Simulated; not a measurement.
`N[CH2][ZnH]` + CH₃OH → `C[O][ZnH]` + CH₃NH₂  (ligand exchange at a Zn–C bond)

Computed with an electronic-structure code on PBE0-D4/def2-TZVP structures; ΔE is electronic, products minus reactants. CCSD(T)/CBS is the MP2 limit (def2-TZVPP, def2-QZVPP) plus CCSD(T) − MP2 in def2-TZVPP, frozen cores. This one scheme is used for every species. Functionals use def2-TZVPP. B3LYP here is the variant with VWN-RPA as its local correlation; programs differ in this. Scalar relativity is left out up to krypton. One conformer a species, not always the lowest.

| level | ΔE (kJ/mol) |
| --- | --- |
| B3LYP-D4 | -79.2 |
| r2SCAN | -80.8 |
| r2SCAN0 | -78.7 |
| MP2/def2-QZVPP | -78.9 |

Task: What does CCSD(T)/CBS give? (An estimate is asked.)

Result: Computed: -77.7 kJ/mol. The listed levels differ from it by -1.5, -3.1, -1.0, -1.2 kJ/mol.

Largest T1 diagnostic among the species: 0.017.

Leaving LDA and LC-ωPBE aside and taking each functional with its dispersion term where it has one, the values, not all of them listed here, spread over 11.7 kJ/mol, from B97M-V to revPBE-D4. At CCSD(T), def2-SVP lies −8.2 kJ/mol from the extrapolated value and def2-TZVPP +0.4 kJ/mol. In def2-TZVPP, CCSD(T) changes the Hartree–Fock value by +13.8 kJ/mol (the triples alone add +1.4 kJ/mol) and MP2 by +13.4 kJ/mol.

Wall times of runs on species here (6 to 8 atoms): CCSD(T)/def2-SVP single point (2 runs), 0.55 to 0.6 s each; B3LYP-D4/def2-TZVPP single point (4 runs), 1.5 to 4.9 s each; B97M-V/def2-TZVPP single point (4 runs), 3.6 to 11 s each; CCSD(T)/def2-QZVPP single point, 87 s. They ran on 2 threads of AMD EPYC 7R13 or Arm Neoverse V2 (where recorded). Some hosts were shared, and the program was a development build.
